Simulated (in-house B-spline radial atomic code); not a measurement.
Whole-atom quantities along the 84-electron series, configuration 1s2 2s2 2p6 3s2 3p6 3d10 4s2 4p6 4d10 4f14 5s2 5p6 5d10 5f5/2(4) 6s2. Breit and QED terms are first order and not part of the total energy; the density at the nucleus is averaged over the nuclear charge. Computed with a radial B-spline atomic code at the basis-set limit: Dirac-Hartree-Fock, jj configuration that fills j = l - 1/2 first, finite nuclei.

For ions that NIST doesn't list, the configuration is carried over from the isoelectronic series.

| ion | Z | E/Z² (Eh) | Σ<r²> (bohr²) | n(0)/Z³ (bohr⁻³) | Lamb diamagnetic shielding (ppm) | repulsion over attraction | Breit energy (eV) | self-energy (eV) | vacuum polarisation (eV) |
| --- | --- | --- | --- | --- | --- | --- | --- | --- | --- |
| Es15+ | 99 | -3.4577 | 19.519 | 9.9471 | 15830 | 0.12551 | 1303.42 | 1278.99 | -338.88 |
| Fm16+ | 100 | -3.4788 | 18.574 | 10.46 | 16126.8 | 0.12414 | 1353.32 | 1339.72 | -361.07 |
| Md17+ | 101 | ? | ? | ? | ? | ? | ? | ? | ? |
| No18+ | 102 | -3.5216 | 16.903 | 11.665 | 16739.6 | 0.12136 | 1458.06 | 1469.95 | -410.44 |
| Lr19+ | 103 | ? | ? | ? | ? | ? | ? | ? | ? |
| Rf20+ | 104 | -3.565 | 15.469 | 12.975 | 17378.9 | 0.11856 | 1569.68 | 1613.2 | -466.66 |

**Question.** Fill in the row of Md17+.

**Answer.** E/Z² (Eh): -3.5001; Σ<r²> (bohr²): 17.705; n(0)/Z³ (bohr⁻³): 11.043; Lamb diamagnetic shielding (ppm): 16430; repulsion over attraction: 0.12276; Breit energy (eV): 1404.85; self-energy (eV): 1403.32; vacuum polarisation (eV): -384.92.

**Question.** Fill in the row of Lr19+.

**Answer.** E/Z² (Eh): -3.5432; Σ<r²> (bohr²): 16.16; n(0)/Z³ (bohr⁻³): 12.268; Lamb diamagnetic shielding (ppm): 17055.3; repulsion over attraction: 0.11997; Breit energy (eV): 1512.94; self-energy (eV): 1539.8; vacuum polarisation (eV): -437.46.

**Question.** With what power of Z does the column «Σ<r²> (bohr²)» change over this range?

**Answer.** A fit of the logarithm of its size against log Z from Z = 99 to 104 has slope -4.72. Unscreened non-relativistic hydrogenic orbitals would give -2.

Run times: 6 timed runs behind this took 1.1 to 1.6 s of wall time each (median 1.4 s), on one thread (processor not recorded).
